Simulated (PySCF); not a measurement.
C₃H₉AlO₂, SMILES C[CH2][Al]([OH])[O]C.

The structure is a stationary point at B3LYP-D3(BJ)/def2-SVP. One conformer was computed; it need not be the lowest.

Two levels are set side by side: PBE/def2-TZVP (PySCF) and ωB97X/def2-TZVP (PySCF). Same geometry, gas phase. Differences are taken from unrounded values.

```
quantity                      ωB97X
---------------------------  ------
orbital gap (eV)              12.12
highest occupied level (eV)  -10.28
lowest empty level (eV)        1.85
dipole moment (D)              1.42
mean polarisability (bohr³)    66.3
```

Task: What does PBE give, and how far is it from ωB97X? (An estimate is asked for; the answer gives what the named calculation found.)

Result: 
```csv
quantity,PBE,PBE minus ωB97X
orbital gap (eV),5.52,-6.60
highest occupied level (eV),-6.39,3.88
lowest empty level (eV),-0.88,-2.72
dipole moment (D),1.20,-0.22
mean polarisability (bohr³),71.5,5.1
```

PBE's occupied levels lie high since its potential decays too fast outside the molecule; exact exchange lowers them and widens the gap. PBE's more diffuse valence density responds more strongly to a field. Differences between two approximate levels are no errors against the true value.

Rough cost on one machine, each run with all the roots and properties that it gave: ωB97X against PBE within a factor of 2.
